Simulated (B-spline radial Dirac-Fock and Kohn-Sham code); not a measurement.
## Magnetic form factor of the 5f shell of U⁺

System: uranium as U⁺ in the configuration [Rn] 5f3 7s2.

Input of the calculation (task.json; shells as n, l, electrons):

```json
{"items": [{
  "Z": 92,
  "q": 1,
  "cfg": [[1, 0, 2], [2, 0, 2], [2, 1, 6], [3, 0, 2], [3, 1, 6], [3, 2, 10], [4, 0, 2], [4, 1, 6], [4, 2, 10], [4, 3, 14], [5, 0, 2], [5, 1, 6], [5, 2, 10], [5, 3, 3], [6, 0, 2], [6, 1, 6], [7, 0, 2]],
  "A": 238,
  "rrms": 5.8571,
  "do": ["scatter"],
  "s": [0.0, 0.05, 0.1, 0.15, 0.2, 0.25, 0.3, 0.35, 0.4, 0.45, 0.5, 0.6, 0.7, 0.8, 0.9, 1.0, 1.1, 1.2, 1.4, 1.6, 1.8, 2.0, 2.5, 3.0, 3.5, 4.0, 5.0, 6.0],
  "pz": [0, 0.1, 0.2, 0.3, 0.4, 0.5, 0.6, 0.8, 1.0, 1.2, 1.4, 1.6, 1.8, 2.0, 2.5, 3.0, 4.0, 5.0, 7.0, 10.0, 15.0, 20.0, 30.0, 40.0, 60.0, 100.0],
  "hv_scatter": [1000, 5000, 8047.8, 17479.3, 20000, 50000, 100000, 500000]
}]}
```

Launch: `python xray_run.py task.json out`

These are calculated numbers from a radial B-spline solver; the model is Dirac-Fock densities. ⟨j_K⟩ is the integral of the 5f radial density with the spherical Bessel function j_K(4πsr), s = sin θ/λ.

Hund's rules give S = 3/2, L = 6, J = 9/2 for 5f3, so g = 0.727, and the dipole approximation is F = ⟨j0⟩ + C₂⟨j2⟩ with C₂ = (2 − g)/g = 1.750.

```
s (Å⁻¹)     ⟨j0⟩     ⟨j2⟩     ⟨j4⟩    ⟨j6⟩  F (dipole)
      0   1.0000   0.0000   0.0000  0.0000      1.0000
   0.05   0.9560   0.0174   0.0002  0.0000      0.9864
    0.1   0.8377   0.0619   0.0022  0.0001      0.9460
   0.15   0.6775   0.1161   0.0088  0.0006      0.8807
    0.2   0.5090   0.1639   0.0211  0.0022      0.7958
   0.25   0.3561   0.1958   0.0377  0.0056      0.6987
    0.3   0.2305   0.2098   0.0558  0.0111      0.5976
   0.35   0.1351   0.2081   0.0727  0.0181      0.4992
    0.4   0.0673   0.1948   0.0868  0.0262      0.4081
   0.45   0.0226   0.1741   0.0968  0.0345      0.3272
    0.5  -0.0043   0.1497   0.1027  0.0424      0.2577
    0.6  -0.0230   0.0999   0.1032  0.0552      0.1518
    0.7  -0.0177   0.0582   0.0929  0.0626      0.0842
    0.8  -0.0051   0.0285   0.0770  0.0644      0.0448
    0.9   0.0068   0.0100   0.0596  0.0618      0.0243
      1   0.0152   0.0002   0.0433  0.0561      0.0155
    1.1   0.0196  -0.0037   0.0295  0.0487      0.0132
    1.2   0.0208  -0.0038   0.0186  0.0406      0.0142
    1.4   0.0174   0.0006   0.0050  0.0254      0.0183
    1.6   0.0111   0.0056  -0.0004  0.0137      0.0208
```

Radial moments of the shell: ⟨r²⟩ = 2.456, ⟨r⁴⟩ = 12.71, ⟨r⁶⟩ = 128.0 in powers of bohr.
